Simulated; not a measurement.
The same redistribution along the group Cr, Mo, W.

Program: an electronic-structure code. Geometries: PBE0-D4/def2-TZVP. ΔE: electronic, gas phase. CCSD(T)/CBS is the MP2 limit (def2-TZVPP, def2-QZVPP) plus CCSD(T) − MP2 in def2-TZVPP, frozen cores. Functionals use def2-TZVPP. B3LYP here is the variant with VWN-RPA as its local correlation; programs differ in this. Elements past krypton have def2 core potentials. For Cr, Ge, Mo, W outer-core shells are correlated without core-valence functions, which leaves a few kJ/mol of doubt a bond. Scalar relativity is left out up to krypton. Each species was taken in one conformer, which may not be the lowest.

```csv
reaction,B3LYP-D4 (kcal/mol),PBE-D4 (kcal/mol),ωB97M-V (kcal/mol),r2SCAN-D4 (kcal/mol)
`[O]=[Cr](=[O])([Cl])[Cl]` + `N[CH](O)[GeH3]` → `[NH2][Cr](=[O])(=[O])[Cl]` + `O[CH](Cl)[GeH3]`,0.7,1.3,0.3,1.5
`[O]=[Mo](=[O])([Cl])[Cl]` + `N[CH](O)[GeH3]` → `[NH2][Mo](=[O])(=[O])[Cl]` + `O[CH](Cl)[GeH3]`,5.0,5.4,4.9,5.8
`[O]=[W](=[O])([Cl])[Cl]` + `N[CH](O)[GeH3]` → `[NH2][W](=[O])(=[O])[Cl]` + `O[CH](Cl)[GeH3]`,3.1,3.7,3.0,4.0
```

Problem. Give the CCSD(T)/CBS values in the same order. (Estimate.)

Solution. Computed: 0.0, 5.9, 3.7 kcal/mol.

Largest T1 diagnostic: 0.035, for `[NH2][Cr](=[O])(=[O])[Cl]`, so its coupled-cluster energy is less sure.

Wall times of runs on species here (5 to 11 atoms): PBE-D4/def2-TZVPP single point (8 runs), 1.4 to 3.5 s each on 2 to 4 threads; CCSD(T)/def2-TZVPP single point (8 runs), 19 s to 3.7 min each on 2 to 4 threads, plus one NVIDIA H100 GPU for one of the runs. They ran on various AMD EPYC, Arm Neoverse and Intel Xeon processors. The hosts and some GPUs were shared, and the program was a development build.
